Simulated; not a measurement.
The numbers below are computed, except where a source is named.
Ac, configuration [Rn] 6d2 7s1 (not the ground configuration).

Code: a radial shooting solver on a logarithmic mesh with Libxc functionals. Model: Dirac Kohn-Sham, AM05, spin-unpolarised, spherical densities, point nucleus; open shells fill j = l - 1/2 first.

Energy parts (hartree):
| part | energy |
|---|---|
| total | -25773.4457 |
| kinetic | 31079.6053 |
| electron-nucleus | -66105.6631 |
| Hartree | 9690.5275 |
| exchange-correlation | -437.9153 |

Orbitals (lengths in bohr, moments of r in powers of bohr; <r^-3> diverges for s and p1/2; r(max) is where P^2 peaks; r(90%) holds 90 % of the orbital's charge):
orbital  occ.  eigenvalue (hartree)  <r^-3>   <1/r>  r(90%)    r(max)  small-component weight
1s1/2       2             -3925.378       -   116.0  0.0264  0.008606                1.18e-01
2s1/2       2             -723.8858       -   29.10  0.0938   0.05103                2.76e-02
2p1/2       2             -697.2173       -   29.00  0.0815   0.03672                2.77e-02
2p3/2       4             -577.8710   31310   21.92  0.0945   0.04528                2.37e-02
3s1/2       2             -180.4237       -   10.61   0.228    0.1439                9.43e-03
3p1/2       2             -168.3363       -   10.51   0.220    0.1334                9.38e-03
3p3/2       4             -141.0870    7650   8.645   0.245    0.1505                8.21e-03
3d3/2       4             -121.7363    1357   8.550   0.219    0.1160                8.10e-03
3d5/2       6             -116.1133    1064   8.161   0.226    0.1206                7.80e-03
4s1/2       2             -44.75673       -   4.540   0.484    0.3209                3.37e-03
4p1/2       2             -39.37806       -   4.428   0.488    0.3172                3.27e-03
4p3/2       4             -32.38917    1978   3.782   0.539    0.3510                2.82e-03
4d3/2       4             -23.76013   326.4   3.600   0.551    0.3394                2.61e-03
4d5/2       6             -22.46476   249.2   3.463   0.566    0.3492                2.50e-03
4f5/2       6             -11.14559   59.84   3.180   0.587    0.2996                2.16e-03
4f7/2       8             -10.81928   56.23   3.129   0.595    0.3040                2.11e-03
5s1/2       2              -9.57002       -   1.985    1.01    0.6747                1.04e-03
5p1/2       2              -7.54406       -   1.871    1.07    0.6974                9.49e-04
5p3/2       4              -5.96839   443.7   1.634    1.18    0.7701                7.98e-04
5d3/2       4              -3.02212   58.45   1.404    1.38    0.8442                6.12e-04
5d5/2       6              -2.79430   44.00   1.353    1.43    0.8690                5.80e-04
6s1/2       2              -1.44608       -  0.8250    2.28     1.464                2.43e-04
6p1/2       2              -0.88652       -  0.7222    2.62     1.613                1.89e-04
6p3/2       4              -0.64069   66.59  0.6250    2.99     1.813                1.47e-04
6d3/2       2              -0.06888   3.385  0.3616    5.79     2.638                4.82e-05
6d5/2       0              -0.05634   2.331  0.3381    6.24     2.784                4.20e-05
7s1/2       1              -0.12878       -  0.2817    6.54     3.814                3.00e-05
7p1/2       0              -0.04687       -  0.2068    9.11     4.940                1.52e-05
7p3/2       0              -0.03139   4.064  0.1763    10.7     5.714                1.10e-05

The highest occupied level is 6d3/2 at -1.874 eV. The density falls to 0.001 e/bohr^3 at r = 5.39 bohr.

Time and hardware: the calculation behind this needed 0.23 s (wall time) on one thread (processor not recorded).
